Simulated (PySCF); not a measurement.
**How the electrostatic solvation energy scales with the dielectric constant**

System: HCl2Ga, singlet, at a GFN2-xTB geometry (such geometries of metal compounds can be far from the true shape). Level: M062X/cc-pVDZ (PySCF). Sums are taken with unrounded values, so a last digit can differ.

IEF-PCM at a fixed geometry gives E(solvent) - E(gas) = -4.19 kcal/mol in acetonitrile (ε = 35.688). Other solvents: methanol (ε = 32.613), chloroform (ε = 4.7113).

Task: Estimate the other solvents by scaling with f(ε) = (ε - 1)/(2ε + 1) (Onsager, for a dipole).

Result: f = 0.4793 for acetonitrile; each estimate is -4.19 × f(ε)/0.4793.
| solvent | f(ε) | estimate (kcal/mol) | IEF-PCM run (kcal/mol) |
|---|---|---|---|
| methanol | 0.4774 | -4.17 | -4.17 |
| chloroform | 0.3561 | -3.11 | -3.01 |
The scaling leaves out higher multipoles, the cavity's shape and the solute's polarisation. Cavity and dispersion terms are in neither column.
